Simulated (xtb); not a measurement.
xtb input (GFN2-xTB):

```bash
xtb mol.xyz --gfn 2 --ohess tight --chrg -1 --uhf 1
```
mol.xyz:
```
4

Mo     0.02853176    -0.01387449     0.02661979
O     -1.08944438    -1.16272742    -0.17033356
O     -0.08456816     1.31476912    -0.97659753
O      1.18602616    -0.15949335     1.08247982
```

Output:

```
-----------------------------------------------------------
     |                   =====================                   |
     |                           x T B                           |
     |                   =====================                   |
     |                         S. Grimme                         |
     |          Mulliken Center for Theoretical Chemistry        |
     |                    University of Bonn                     |
      -----------------------------------------------------------

   xtb is free software: you can redistribute it and/or modify it under
   the terms of the GNU Lesser General Public License as published by
   the Free Software Foundation, either version 3 of the License, or
   (at your option) any later version.

   xtb is distributed in the hope that it will be useful,
   but WITHOUT ANY WARRANTY; without even the implied warranty of
   MERCHANTABILITY or FITNESS FOR A PARTICULAR PURPOSE.  See the
   GNU Lesser General Public License for more details.

   Cite this work as:
   * C. Bannwarth, E. Caldeweyher, S. Ehlert, A. Hansen, P. Pracht,
     J. Seibert, S. Spicher, S. Grimme, WIREs Comput. Mol. Sci., 2020, 11,
     e01493. DOI: 10.1002/wcms.1493

   for GFN2-xTB:
   * C. Bannwarth, S. Ehlert and S. Grimme., J. Chem. Theory Comput., 2019,
     15, 1652-1671. DOI: 10.1021/acs.jctc.8b01176
   for GFN1-xTB:
   * S. Grimme, C. Bannwarth, P. Shushkov, J. Chem. Theory Comput., 2017,
     13, 1989-2009. DOI: 10.1021/acs.jctc.7b00118
   for GFN0-xTB:
   * P. Pracht, E. Caldeweyher, S. Ehlert, S. Grimme, ChemRxiv, 2019, preprint.
     DOI: 10.26434/chemrxiv.8326202.v1
   for GFN-FF:
   * S. Spicher and S. Grimme, Angew. Chem. Int. Ed., 2020, 59, 15665-15673.
     DOI: 10.1002/anie.202004239

   for ALPB and GBSA implicit solvation:
   * S. Ehlert, M. Stahn, S. Spicher, S. Grimme, J. Chem. Theory Comput.,
     2021, 17, 4250-4261. DOI: 10.1021/acs.jctc.1c00471

   for ddCOSMO and CPCM-X implicit solvation:
   * M. Stahn, S. Ehlert, S. Grimme, J. Phys. Chem. A,
     2023, XX, XXXX-XXXX. DOI: 10.1021/acs.jpca.3c04382

   for DFT-D4:
   * E. Caldeweyher, C. Bannwarth and S. Grimme, J. Chem. Phys., 2017,
     147, 034112. DOI: 10.1063/1.4993215
   * E. Caldeweyher, S. Ehlert, A. Hansen, H. Neugebauer, S. Spicher,
     C. Bannwarth and S. Grimme, J. Chem. Phys., 2019, 150, 154122.
     DOI: 10.1063/1.5090222
   * E. Caldeweyher, J.-M. Mewes, S. Ehlert and S. Grimme, Phys. Chem. Chem. Phys.
     2020, 22, 8499-8512. DOI: 10.1039/D0CP00502A

   for sTDA-xTB:
   * S. Grimme and C. Bannwarth, J. Chem. Phys., 2016, 145, 054103.
     DOI: 10.1063/1.4959605

   in the mass-spec context:
   * V. Asgeirsson, C. Bauer and S. Grimme, Chem. Sci., 2017, 8, 4879.
[...]
                xx          xy          yy          xz          yz          zz
 q only:       -0.044      -3.724      -1.803      -5.569       4.399       1.847
  q+dip:       -0.042      -3.533      -1.711      -5.283       4.173       1.753
   full:       -0.044      -3.687      -1.785      -5.514       4.355       1.829

           -------------------------------------------------
          |                Geometry Summary                 |
           -------------------------------------------------

      molecular mass/u    :      143.9580033
   center of mass at/Å    :        0.0100915      -0.0054528      -0.0094126
  moments of inertia/u·Å² :        0.6627758E+02   0.6632615E+02   0.1326037E+03
rotational constants/cm⁻¹ :        0.2543489E+00   0.2541627E+00   0.1271279E+00

 * 3 selected distances

     #   Z          #   Z                                           value/Å
     1  42 Mo       2   8 O                                       1.6621092 (min)
     1  42 Mo       3   8 O                                       1.6621516 (max)
     1  42 Mo       4   8 O                                       1.6621332

 * 1 distinct bonds (by element types)

   Z      Z             #   av. dist./Å        max./Å        min./Å
   8 O   42 Mo          3     1.6621313     1.6621516     1.6621092

           -------------------------------------------------
          |               Frequency Printout                |
           -------------------------------------------------
 projected vibrational frequencies (cm⁻¹)
eigval :       -0.00    -0.00    -0.00     0.00     0.00     0.00
eigval :      192.06   260.62   260.78   795.46   871.26   871.42
 reduced masses (amu)
   1: 53.01   2: 51.99   3: 31.88   4: 59.94   5: 39.04   6: 20.03   7: 42.66   8: 27.05
   9: 27.04  10: 16.00  11: 31.61  12: 31.62
 IR intensities (km·mol⁻¹)
   1:  4.71   2:  4.60   3:  2.01   4:  5.59   5:  2.93   6:  0.51   7:103.64   8: 32.66
   9: 32.63  10:  0.00  11:103.06  12:103.08
 Raman intensities (Ä⁴*amu⁻¹)
   1:  0.00   2:  0.00   3:  0.00   4:  0.00   5:  0.00   6:  0.00   7:  0.00   8:  0.00
   9:  0.00  10:  0.00  11:  0.00  12:  0.00
 output can be read by thermo (or use thermo option).
 writing <g98.out> molden fake output.
 recommended (thermochemical) frequency scaling factor: 1.0
           -------------------------------------------------
          |             Thermodynamic Functions             |
           -------------------------------------------------

d3h symmetry found (for desy threshold:  0.10E+00) used in thermo

          ...................................................
          :                      SETUP                      :
          :.................................................:
          :  # frequencies                           6      :
          :  # imaginary freq.                       0      :
          :  linear?                             false      :
          :  only rotor calc.                    false      :
          :  symmetry                              d3h      :
Note: The following floating-point exceptions are signalling: IEEE_UNDERFLOW_FLAG IEEE_DENORMAL
normal termination of xtb
          :  rotational number                       6      :
          :  scaling factor                  1.0000000      :
          :  rotor cutoff                   50.0000000 cm⁻¹ :
          :  imag. cutoff                  -20.0000000 cm⁻¹ :
          :.................................................:

    mode    ω/cm⁻¹     T·S(HO)/kcal·mol⁻¹    T·S(FR)/kcal·mol⁻¹   T·S(vib)
   ------------------------------------------------------------------------
       1    192.06    -0.65828 ( 99.54%)    -0.65759 (  0.46%)    -0.65828
       2    260.62    -0.49421 ( 99.86%)    -0.56722 (  0.14%)    -0.49431
       3    260.78    -0.49390 ( 99.87%)    -0.56705 (  0.13%)    -0.49400
   ------------------------------------------------------------------------

   temp. (K)  partition function   enthalpy   heat capacity  entropy
                                   cal/mol     cal/K/mol   cal/K/mol   J/K/mol
 298.15  VIB   3.40                 1077.187      7.073      6.047
         ROT  0.972E+04              888.752      2.981     21.228
         INT  0.331E+05             1965.939     10.054     27.275
         TR   0.167E+28             1481.254      4.968     40.786
         TOT                        3447.1934    15.0223    68.0603   284.7643

       T/K    H(0)-H(T)+PV         H(T)/Eh          T*S/Eh         G(T)/Eh
   ------------------------------------------------------------------------
    298.15    0.549345E-02    0.129012E-01    0.323376E-01   -0.194365E-01
   ------------------------------------------------------------------------

         :::::::::::::::::::::::::::::::::::::::::::::::::::::
         ::                  THERMODYNAMIC                  ::
         :::::::::::::::::::::::::::::::::::::::::::::::::::::
         :: total free energy         -14.559404426466 Eh   ::
         ::.................................................::
         :: total energy              -14.539967934098 Eh   ::
         :: zero point energy           0.007407704311 Eh   ::
         :: G(RRHO) w/o ZPVE           -0.026844196679 Eh   ::
         :: G(RRHO) contrib.           -0.019436492368 Eh   ::
         :::::::::::::::::::::::::::::::::::::::::::::::::::::

optimized geometry written to: xtbopt.xyz

           -------------------------------------------------
          | TOTAL ENERGY              -14.539967934098 Eh   |
          | TOTAL ENTHALPY            -14.527066777490 Eh   |
          | TOTAL FREE ENERGY         -14.559404426466 Eh   |
          | GRADIENT NORM               0.000082119873 Eh/α |
          | HOMO-LUMO GAP               3.636269989183 eV   |
           -------------------------------------------------

------------------------------------------------------------------------
------------------------------------------------------------------------
 total:
 SCF:
 ANC optimizer:
 analytical hessian:
```
